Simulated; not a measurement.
Ionisation ladder of vanadium, from V I to V XIII. Each ion is in the ground configuration listed by NIST, and IE = E(next ion) - E(this ion). Calculated with a radial shooting solver on a logarithmic mesh with Libxc functionals: non-relativistic Kohn-Sham, r2SCAN, spin-polarised, spherical densities, point nucleus; open shells are filled with parallel spins first; meta-GGA in the generalised Kohn-Sham scheme.

species  configuration  IE, Delta-SCF (eV)  -e(HOMO) (eV)     HOMO  <r> HOMO (bohr)  IE, NIST (eV)       kind  error (eV)
V I       [Ar] 3d3 4s2               5.262          4.325  4s down             3.62          6.746       exp.      -1.485
V II          [Ar] 3d4              15.900          9.895    3d up             1.49          14.63       exp.      +1.266
V III         [Ar] 3d3              29.998         22.469    3d up             1.29         29.311       exp.      +0.687
V IV          [Ar] 3d2              46.614         37.940    3d up             1.16         46.709       exp.      -0.095
V V           [Ar] 3d1              65.197         55.613    3d up             1.07         65.282       exp.      -0.084
V VI              [Ar]              128.98         118.31       3p            0.945         128.13       exp.        +0.9
V VII     [Ne] 3s2 3p5              150.61         139.74  3p down            0.922          150.7  semi-emp.        -0.1
V VIII    [Ne] 3s2 3p4              172.38         161.53  3p down            0.900          173.6  semi-emp.        -1.2
V IX      [Ne] 3s2 3p3              205.16         192.99    3p up            0.870          206.0  semi-emp.        -0.8
V X       [Ne] 3s2 3p2              229.67         217.38    3p up            0.851          230.5  semi-emp.        -0.8
V XI      [Ne] 3s2 3p1              254.20         241.99    3p up            0.833          254.8  semi-emp.        -0.6
V XII         [Ne] 3s2              304.68         294.61       3s            0.818          308.5  semi-emp.        -3.8
V XIII        [Ne] 3s1              334.01         323.81    3s up            0.803         336.27  semi-emp.        -2.3

Reference values: NIST Atomic Spectra Database (exp. = measured, semi-emp. = semi-empirical, theory = theoretical value adopted there). Errors are taken from the NIST values before rounding. The ionisation energy per charge of the ion left behind rises most, in proportion, at V VI ([Ar]), from 13.039 to 21.497 eV. Against the entries that are not theoretical the mean signed error is -1.1 % and the largest -22.0 %. Open shells are spherical and high-spin; term and fine-structure splittings are not resolved.

Cost: 14 timed runs behind this took 0.07 to 3.6 s of wall time each (median 0.095 s), on one thread (processor not recorded).
